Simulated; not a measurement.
Correlation energies from several functionals, in hartree. Species: Fr4+ [Hg] 6p3; Zn [Ar] 3d10 4s2; Rh4+ [Kr] 4d5; Li+ [He]. All-electron calculation, non-relativistic Kohn-Sham, exchange-only B88, spin-polarised, spherical densities, point nucleus. Program: a radial shooting solver on a logarithmic mesh with Libxc functionals. Every spin shell is full or empty, so the densities are truly spherical. Functionals are evaluated on that one density, not self-consistently.

| functional | Fr4+ | Zn | Rh4+ | Li+ |
|---|---|---|---|---|
| PW92 | -8.8826 | -2.6512 | -3.9646 | -0.13414 |
| VWN5 | -8.9186 | -2.6636 | -3.9829 | -0.13479 |
| PZ | -8.8896 | -2.6472 | -3.9559 | -0.13352 |
| Wigner | -4.4529 | -1.5839 | -2.1118 | -0.10135 |
| Chachiyo | -8.7889 | -2.6103 | -3.9071 | -0.13089 |
| PBEsol | -5.8430 | -1.6059 | -2.4497 | -0.055939 |
| PW91 | -5.6091 | -1.5193 | -2.3418 | -0.049944 |
| AM05 | -8.3866 | -2.4398 | -3.6880 | -0.11682 |
| OP (B88) | -4.4841 | -1.3741 | -2.0060 | -0.060440 |
| TPSS | -5.2185 | -1.4035 | -2.1590 | -0.045208 |
| SCAN | -5.2509 | -1.4240 | -2.1410 | -0.040210 |
| Tao-Mo | -5.1108 | -1.3343 | -2.0770 | -0.030630 |

Time and hardware: 4 timed runs behind this took 0.11 to 0.43 s of wall time each, on one thread (processor not recorded).
